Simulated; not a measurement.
Al2(mu-NH2)2(H)4 (Al2H8N2), SMILES [NH2][AlH2].[NH2][AlH2] (of the two monomers; the molecule is their bridged dimer), neutral, multiplicity 1.

Coordinates come from a B3LYP-D3(BJ)/def2-SVP optimisation. The isomer is the one that the SMILES or the coordinates give; other isomers of the formula were not compared.

Two levels are set side by side: PBE/def2-SVPD and CAM-B3LYP/def2-SVPD. Energy differences of separate SCF runs at the same geometry; the states with an electron removed or added have multiplicity 2 and 2. Differences are taken from unrounded values.

```json
[
 {"quantity": "vertical ionisation energy (eV)", "CAM-B3LYP": "10.35"},
 {"quantity": "vertical singlet–triplet gap (eV)", "CAM-B3LYP": "6.83"}
]
```

### Question
What does PBE give, and how far is it from CAM-B3LYP? (Estimate from the structure and the level; the computed values follow.)

### Answer

```tsv
quantity	PBE	PBE minus CAM-B3LYP
vertical ionisation energy (eV)	9.31	-1.05
vertical singlet–triplet gap (eV)	5.70	-1.13
```
